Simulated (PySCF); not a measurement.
Isomers of C3H7ClO3Si.

All values: B3LYP/def2-SVPD (PySCF) at GFN2-xTB geometries, gas phase, one conformer each. Core orbitals are frozen in the response; Δα² is half the sum of the squared differences of the principal polarisabilities.

Task: Rank by dipole moment, lowest first.
A. `[O:1]=[C:2]([OH:3])[SiH2:4][O:5][CH2:6][CH2:7][Cl:8]` with O1–C2–O3–H -1°, O1–C2–Si4–O5 10°, C2–Si4–O5–C6 36°, Si4–O5–C6–C7 71°, O5–C6–C7–Cl8 -69°
B. `[Cl:1][Si@H:2]1[O:3][CH2:4][CH2:5][O:6][CH2:7][O:8]1` with Cl1–Si2–O3–C4 165°, Si2–O3–C4–C5 -45°, O3–C4–C5–O6 66°, C4–C5–O6–C7 -105°
C. `[CH3:1][O:2][Si@H:3]([Cl:4])[O:5][C:6]([CH3:7])=[O:8]` with C1–O2–Si3–Cl4 -55°, O2–Si3–O5–C6 -162°, Si3–O5–C6–C7 -177°
D. `[CH3:1][O:2][C@@H:3]1[CH2:4][O:5][Si@H:6]([Cl:7])[O:8]1` with C1–O2–C3–C4 -178°, O2–C3–C4–O5 -103°, C3–C4–O5–Si6 -15°, C4–O5–Si6–Cl7 126°, O5–Si6–O8–C3 5°
E. `[CH3:1][Si:2]1([Cl:3])[O:4][CH2:5][O:6][CH2:7][O:8]1` with C1–Si2–O4–C5 -108°, Si2–O4–C5–O6 21°, O4–C5–O6–C7 -64°, C5–O6–C7–O8 63°
F. `[CH3:1][O:2][C:3](=[O:4])[O:5][CH2:6][SiH2:7][Cl:8]` with C1–O2–C3–O4 -1°, O2–C3–O5–C6 180°, C3–O5–C6–Si7 -1°, O5–C6–Si7–Cl8 -179°

Result: A (1.07 D), E (1.47 D), D (1.96 D), C (2.40 D), B (2.86 D), F (4.10 D).

Task: Rank by HOMO–LUMO gap, lowest first.
A. `[CH3:1][O:2][Si:3]([Cl:4])([CH:5]=[O:6])[O:7][CH3:8]` with C1–O2–Si3–Cl4 -62°, O2–Si3–C5–O6 -41°, O2–Si3–O7–C8 64°
B. `[OH:1][Si@H:2]1[O:3][CH2:4][C@H:5]([Cl:6])[CH2:7][O:8]1` with H–O1–Si2–O3 -58°, O1–Si2–O3–C4 154°, Si2–O3–C4–C5 -49°, O3–C4–C5–Cl6 -178°, C4–C5–C7–O8 -61°
C. `[CH3:1][O:2][C@@H:3]1[CH2:4][O:5][Si@H:6]([Cl:7])[O:8]1` with C1–O2–C3–C4 -178°, O2–C3–C4–O5 -103°, C3–C4–O5–Si6 -15°, C4–O5–Si6–Cl7 126°, O5–Si6–O8–C3 5°
D. `[CH3:1][O:2][Si@@H:3]([Cl:4])[O:5][CH2:6][CH:7]=[O:8]` with C1–O2–Si3–Cl4 57°, O2–Si3–O5–C6 48°, Si3–O5–C6–C7 -171°, O5–C6–C7–O8 -179°
E. `[CH3:1][O:2][CH2:3][C:4](=[O:5])[O:6][SiH2:7][Cl:8]` with C1–O2–C3–C4 -70°, O2–C3–C4–O5 4°, C3–C4–O6–Si7 178°, C4–O6–Si7–Cl8 177°
F. `[CH3:1][O:2][Si@H:3]([Cl:4])[O:5][C:6]([CH3:7])=[O:8]` with C1–O2–Si3–Cl4 -55°, O2–Si3–O5–C6 -162°, Si3–O5–C6–C7 -177°

Result: A (4.92 eV), D (6.13 eV), E (6.84 eV), F (7.49 eV), B (7.92 eV), C (8.18 eV).

Task: Rank by mean static polarisability, highest first.
A. `[CH3:1][Si:2]1([Cl:3])[O:4][CH2:5][O:6][CH2:7][O:8]1` with C1–Si2–O4–C5 -108°, Si2–O4–C5–O6 21°, O4–C5–O6–C7 -64°, C5–O6–C7–O8 63°
B. `[CH3:1][O:2][Si:3]([Cl:4])([CH:5]=[O:6])[O:7][CH3:8]` with C1–O2–Si3–Cl4 -62°, O2–Si3–C5–O6 -41°, O2–Si3–O7–C8 64°
C. `[CH3:1][O:2][C:3](=[O:4])[O:5][CH2:6][SiH2:7][Cl:8]` with C1–O2–C3–O4 -1°, O2–C3–O5–C6 180°, C3–O5–C6–Si7 -1°, O5–C6–Si7–Cl8 -179°
D. `[CH3:1][O:2][CH2:3][C:4](=[O:5])[O:6][SiH2:7][Cl:8]` with C1–O2–C3–C4 -70°, O2–C3–C4–O5 4°, C3–C4–O6–Si7 178°, C4–O6–Si7–Cl8 177°

Result: C (13.02 Å³), D (12.66 Å³), B (12.37 Å³), A (11.91 Å³).

All values together:

```
                  SMILES  μ (D)  HOMO (eV)  LUMO (eV)  α (Å³)  Δα (Å³)
       CO[Si](Cl)(C=O)OC   2.38      -6.95      -2.04   12.37     1.97
       COC(=O)OC[SiH2]Cl   4.10      -8.13      -0.12   13.02     6.48
 CO[C@@H]1CO[Si@H](Cl)O1   1.96      -7.90       0.28   11.97     2.55
        Cl[Si@H]1OCCOCO1   2.86      -7.92       0.27   11.96     2.77
 O[Si@H]1OC[C@@H](Cl)CO1   2.77      -8.11       0.00   11.78     1.75
CO[C@@H]1CO[Si@@H](Cl)O1   1.83      -8.02       0.30   12.01     3.37
       O=C(O)[SiH2]OCCCl   1.07      -7.53      -0.99   12.77     2.14
       COCC(=O)O[SiH2]Cl   1.30      -7.52      -0.68   12.66     4.66
        C[Si]1(Cl)OCOCO1   1.47      -8.11       0.18   11.91     1.92
      CO[Si@@H](Cl)OCC=O   3.45      -7.54      -1.41   12.45     3.63
     CO[Si@H](Cl)OC(C)=O   2.40      -7.97      -0.48   12.28     3.04
  O[Si@H]1OC[C@H](Cl)CO1   0.90      -8.13      -0.20   11.94     4.25
```

Conformers: `[CH3:1][O:2][Si:3]([Cl:4])([CH:5]=[O:6])[O:7][CH3:8]` with C1–O2–Si3–Cl4 -62°, O2–Si3–C5–O6 -41°, O2–Si3–O7–C8 64°; `[CH3:1][O:2][C:3](=[O:4])[O:5][CH2:6][SiH2:7][Cl:8]` with C1–O2–C3–O4 -1°, O2–C3–O5–C6 180°, C3–O5–C6–Si7 -1°, O5–C6–Si7–Cl8 -179°; `[CH3:1][O:2][C@@H:3]1[CH2:4][O:5][Si@H:6]([Cl:7])[O:8]1` with C1–O2–C3–C4 -178°, O2–C3–C4–O5 -103°, C3–C4–O5–Si6 -15°, C4–O5–Si6–Cl7 126°, O5–Si6–O8–C3 5°; `[Cl:1][Si@H:2]1[O:3][CH2:4][CH2:5][O:6][CH2:7][O:8]1` with Cl1–Si2–O3–C4 165°, Si2–O3–C4–C5 -45°, O3–C4–C5–O6 66°, C4–C5–O6–C7 -105°; `[OH:1][Si@H:2]1[O:3][CH2:4][C@@H:5]([Cl:6])[CH2:7][O:8]1` with H–O1–Si2–O3 -59°, O1–Si2–O3–C4 149°, Si2–O3–C4–C5 -43°, O3–C4–C5–Cl6 -65°, C4–C5–C7–O8 -56°; `[CH3:1][O:2][C@@H:3]1[CH2:4][O:5][Si@@H:6]([Cl:7])[O:8]1` with C1–O2–C3–C4 -176°, O2–C3–C4–O5 -108°, C3–C4–O5–Si6 0°, C4–O5–Si6–Cl7 -125°, O5–Si6–O8–C3 19°; `[O:1]=[C:2]([OH:3])[SiH2:4][O:5][CH2:6][CH2:7][Cl:8]` with O1–C2–O3–H -1°, O1–C2–Si4–O5 10°, C2–Si4–O5–C6 36°, Si4–O5–C6–C7 71°, O5–C6–C7–Cl8 -69°; `[CH3:1][O:2][CH2:3][C:4](=[O:5])[O:6][SiH2:7][Cl:8]` with C1–O2–C3–C4 -70°, O2–C3–C4–O5 4°, C3–C4–O6–Si7 178°, C4–O6–Si7–Cl8 177°; `[CH3:1][Si:2]1([Cl:3])[O:4][CH2:5][O:6][CH2:7][O:8]1` with C1–Si2–O4–C5 -108°, Si2–O4–C5–O6 21°, O4–C5–O6–C7 -64°, C5–O6–C7–O8 63°; `[CH3:1][O:2][Si@@H:3]([Cl:4])[O:5][CH2:6][CH:7]=[O:8]` with C1–O2–Si3–Cl4 57°, O2–Si3–O5–C6 48°, Si3–O5–C6–C7 -171°, O5–C6–C7–O8 -179°; `[CH3:1][O:2][Si@H:3]([Cl:4])[O:5][C:6]([CH3:7])=[O:8]` with C1–O2–Si3–Cl4 -55°, O2–Si3–O5–C6 -162°, Si3–O5–C6–C7 -177°; `[OH:1][Si@H:2]1[O:3][CH2:4][C@H:5]([Cl:6])[CH2:7][O:8]1` with H–O1–Si2–O3 -58°, O1–Si2–O3–C4 154°, Si2–O3–C4–C5 -49°, O3–C4–C5–Cl6 -178°, C4–C5–C7–O8 -61°.

Cost: 12 timed runs behind this (TDDFT B3LYP/def2-SVPD; inputs of 15 atoms) took 89 s to 1.8 min of wall time each (median 95 s), on one thread of Arm Neoverse N1. The hosts were shared with other jobs.
